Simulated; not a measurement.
## Nudged elastic band run: CdH3NS

Input file:

```yaml
crystal:
  periodic: [false, false, false]
  atoms:
    - { symbol: "N", position_ang: [-0.994566, -0.256546, -1.356093] }
    - { symbol: Cd, position_ang: [-0.005757, 0.341577, 0.282108] }
    - { symbol: S, position_ang: [1.009037, 1.223614, 2.191935] }
    - { symbol: H, position_ang: [-1.479039, -1.145102, -1.241791] }
    - { symbol: H, position_ang: [-0.403213, -0.356518, -2.179323] }
    - { symbol: H, position_ang: [1.873548, 0.192974, 2.303165] }
basis:
  gaussian: { orbitals: def2-SVP }
hamiltonian:
  xc: r2scanh
neb:
  order_check: false
  images: 5
  f_tol: 0.05
  max_iterations: 50
  initial_path: idpp
  optimiser: lbfgs
  climbing: true
  final_atoms:
    - { symbol: "N", position_ang: [-0.6686228, -0.67829412, -1.33739282] }
    - { symbol: Cd, position_ang: [0.0354136, 0.27990088, 0.27737601] }
    - { symbol: S, position_ang: [0.98377044, 1.24637212, 2.18067582] }
    - { symbol: H, position_ang: [-1.64992118, -0.94140755, -1.26572309] }
    - { symbol: H, position_ang: [-0.57466842, -0.15161032, -2.20391143] }
    - { symbol: H, position_ang: [1.87403837, 0.24503799, 2.34897651] }
```

Run as:

```bash
$ dft run input.yaml --threads 1 --pin off --max-ram 2048MiB --backend cpu --events-out ev --progress --plain --runs-dir out
```

Output, in part (warnings, iteration lines, the closing report on the highest movable image, with atoms numbered from 0):

```
NEB end point (image 0): max|allowed force component| = 7.702e-3 eV/Å (the criterion of neb.relax_end_points is 1.000e-2)
NEB end point (image 6): max|allowed force component| = 6.834e-3 eV/Å (the criterion of neb.relax_end_points is 1.000e-2)
NEB iter   1: max|band force component| = 1.425e0 eV/Å  barrier→ = 0.0848 eV  barrier← = 0.0818 eV  Δτ_max = 0.0236 Å  (189 SCF iters)
NEB iter   2: max|band force component| = 4.900e-1 eV/Å  barrier→ = 0.0592 eV  barrier← = 0.0562 eV  CI = image 2  Δτ_max = 0.0096 Å  (157 SCF iters)
NEB iter   3: max|band force component| = 3.911e-1 eV/Å  barrier→ = 0.0562 eV  barrier← = 0.0531 eV  CI = image 3  Δτ_max = 0.0064 Å  (136 SCF iters)
NEB iter   4: max|band force component| = 1.836e-1 eV/Å  barrier→ = 0.0554 eV  barrier← = 0.0524 eV  CI = image 3  Δτ_max = 0.0160 Å  (137 SCF iters)
NEB iter   5: max|band force component| = 8.437e-2 eV/Å  barrier→ = 0.0542 eV  barrier← = 0.0512 eV  CI = image 3  Δτ_max = 0.0051 Å  (156 SCF iters)
NEB iter   6: max|band force component| = 2.346e-1 eV/Å  barrier→ = 0.0541 eV  barrier← = 0.0510 eV  CI = image 3  Δτ_max = 0.0049 Å  (160 SCF iters)
NEB iter   7: max|band force component| = 1.394e-1 eV/Å  barrier→ = 0.0539 eV  barrier← = 0.0509 eV  CI = image 3  Δτ_max = 0.0017 Å  (126 SCF iters)
NEB iter   8: max|band force component| = 3.908e-2 eV/Å  barrier→ = 0.0539 eV  barrier← = 0.0509 eV  CI = image 3  Δτ_max = 0.0000 Å  (249 SCF iters)
Total energy: -16933.82820613 eV, -622.3067084141 hartree
Atom 0 at    -0.720170    -0.574904    -1.307933 Å, force    -0.007905    -0.001209     0.003023 eV/Å
Atom 1 at    -0.006991     0.345004     0.283765 Å, force    -0.003957     0.019224     0.012398 eV/Å
Atom 2 at     0.829508     1.435160     2.161267 Å, force     0.005263    -0.007708    -0.001811 eV/Å
Atom 3 at    -1.477149    -1.244905    -1.284526 Å, force     0.002463    -0.004338    -0.020464 eV/Å
Atom 4 at    -0.373663    -0.434672    -2.247259 Å, force    -0.009815    -0.013306    -0.016230 eV/Å
Atom 5 at     1.748475     0.474316     2.394687 Å, force     0.013950     0.007336     0.023084 eV/Å
Dipole moment:    -0.019886    -0.314453    -0.289158 e Å
```

The run converged. Another band between the same ends (5 images) ends at a top of the same energy, where a vibrational analysis finds 1 clearly imaginary mode.

Final band (atoms are numbered from 1 in the order of the input):

| image | path coordinate (Å) | energy (kcal/mol) | height of N1 over the plane of its neighbours (Å) |
| --- | --- | --- | --- |
| 0 | 0.00 | 0.0 | -0.37 |
| 1 | 0.12 | 0.3 | -0.26 |
| 2 | 0.24 | 0.9 | -0.13 |
| 3 | 0.36 | 1.2 | 0.00 |
| 4 | 0.48 | 1.0 | 0.13 |
| 5 | 0.59 | 0.4 | 0.26 |
| 6 | 0.71 | 0.1 | 0.37 |

Run time: 4 min on 1 CPU thread of a shared host.
